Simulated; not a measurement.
All-electron atom: Cn I in [Rn] 5f14 6d10 7s1.5 7p0.5 (fractional occupations, a model configuration). All-electron calculation, scalar-relativistic Kohn-Sham, OLYP, spin-polarised, spherical densities, finite nucleus; open shells are filled with parallel spins first (spin-orbit coupling, left out, can overturn this in heavy ions); Fermi nuclear charge, rms radius 6.07 fm (estimated from 0.836 A^(1/3) + 0.57 fm). Program: a radial shooting solver on a logarithmic mesh with Libxc functionals.

Unscreened Slater integrals over Kohn-Sham orbitals (hartree). They are taken over the spin-up orbitals.

integral       value
F0(7p,7p)    0.19295
F2(7p,7p)   0.095850
F0(7p,6d)    0.25288
F2(7p,6d)   0.070789
G1(7p,6d)   0.035121
G3(7p,6d)   0.025719
F0(7p,7s)    0.24289
G1(7p,7s)   0.096467
F0(7p,6p)    0.25964
F2(7p,6p)   0.043648
G0(7p,6p)  0.0057168
G2(7p,6p)  0.0078543
F0(6d,6d)    0.52462
F2(6d,6d)    0.27512
F4(6d,6d)    0.18303
F0(6d,7s)    0.42448
G2(6d,7s)    0.14978
F0(6d,6p)    0.61081
F2(6d,6p)    0.29446
G1(6d,6p)    0.32732
G3(6d,6p)    0.20583
F0(7s,7s)    0.37490
F0(7s,6p)    0.45927
G1(7s,6p)   0.051054
F0(6p,6p)    0.77176
F2(6p,6p)    0.42262

Derived for the open shells (J is the average intra-shell exchange parameter used in DFT+U). 7p: J = F2/5 = 0.01917 hartree.

Cost: the run behind this took 0.44 s of wall time on one thread (processor not recorded).
